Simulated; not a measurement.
Input file:

```yaml
crystal:
  periodic: [false, false, false]
  atoms:
    - { symbol: B, position_ang: [0.001653, 0.140054, 0.126488] }
    - { symbol: O, position_ang: [0.010936, -0.090596, 1.604052] }
    - { symbol: H, position_ang: [-0.872345, -0.397566, 1.895033] }
    - { symbol: F, position_ang: [1.146069, -0.146173, -0.491055] }
    - { symbol: F, position_ang: [-1.170836, -0.111528, -0.473986] }
    - { symbol: Cl, position_ang: [0.074838, 2.307411, 0.5948] }
    - { symbol: H, position_ang: [0.049885, 1.183098, 1.639167] }
basis:
  gaussian: { orbitals: def2-SVP }
hamiltonian:
  xc: pbe
  dispersion: d4
md:
  timestep: 0.5
  n_steps: 200
  ensemble: nve
  temperature: 100.0
  initial_velocities: maxwell_boltzmann
  seed: 9605
```

Launched with:

```bash
$ dft run input.yaml --threads 2 --pin off --max-ram 3072MiB --backend cpu --events-out ev --progress --plain --runs-dir out
```

Hardware: 2 threads of Arm Neoverse V2 (shared host).

Q: Roughly how long does this run take, and how much memory?

A: 3.3 min, with a peak of 0.11 GiB, for 201 ionic steps.
